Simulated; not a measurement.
A nudged elastic band was laid between two geometries of CH$_{6}$ClSbSi (10 atoms, charge 0, multiplicity 1).

Method: RKS B3LYP-D4/def2-SVP.

* movable images: 7
* climbing image: yes
* spring: 5.0 eV/Å²
* optimiser: quadratic models (default)
* start path: IDPP
* force threshold: 0.03 eV/Å
* iteration limit: 40
* end points: relaxed

First end point:

```xyz
10
Properties=species:S:1:pos:R:3
Cl -0.829 -0.124 2.181
C 0.614 -0.454 1.140
Si 0.101 -0.752 -0.670
Sb -1.051 1.311 -1.754
H 1.293 0.407 1.230
H 1.122 -1.337 1.556
H 1.338 -1.085 -1.445
H -0.820 -1.924 -0.721
H -1.929 1.590 -0.301
H 0.244 2.316 -1.213
```

Last end point:

```xyz
10
Properties=species:S:1:pos:R:3
Cl 0.415 0.434 2.369
C 1.214 -0.454 1.002
Si 0.001 -0.596 -0.462
Sb -0.883 1.801 -0.946
H 2.115 0.114 0.727
H 1.528 -1.436 1.386
H 0.756 -1.123 -1.641
H -1.078 -1.561 -0.107
H -1.710 1.239 -2.353
H -2.274 1.531 0.028
```

Task: Which bonds break or form, and what moves?

Result: No bond is made or broken. The dihedral H8–Si3–Sb4–H10 goes from 172 to 25°.

Task: What energy profile does the band end with?

Result: The forces met the threshold. The highest image is number 4 of 0 to 8, 0.053 eV above the first end and 0.073 eV above the last; the last end lies 0.020 eV below the first. A vibrational analysis at the climbing image gives one clearly imaginary mode, 87i cm⁻¹: a first-order saddle point.

```tsv
image	path coordinate (Å)	energy (eV)	dihedral H8–Si3–Sb4–H10 (°)
0	0.00	0.000	172
1	0.61	0.008	155
2	1.22	0.028	137
3	1.83	0.048	118
4	2.44	0.053	99
5	3.05	0.042	80
6	3.66	0.020	62
7	4.27	-0.006	44
8	4.88	-0.020	25
```

Task: What is the geometry of the highest image?

Result: 
```xyz
10
Properties=species:S:1:pos:R:3
Cl 0.390 0.401 2.244
C 1.126 -0.463 0.836
Si -0.149 -0.741 -0.554
Sb -0.966 1.534 -1.546
H 1.982 0.134 0.489
H 1.512 -1.425 1.206
H 0.541 -1.529 -1.623
H -1.277 -1.557 -0.021
H -2.558 1.274 -0.947
H -0.518 2.319 -0.081
```

Task: What are the harmonic wavenumbers there?

Result: 87i, 72, 121, 214, 297, 422, 528, 544, 613, 648, 758, 767, 833, 843, 940, 1104, 1184, 1417, 1925, 1934, 2192, 2226, 3066, 3133 cm⁻¹.

Time of the run: 3.5 min on 2 threads of Intel(R) Xeon(R) Platinum 8488C (Sapphire Rapids), on a shared host, peak memory 0.27 GiB.
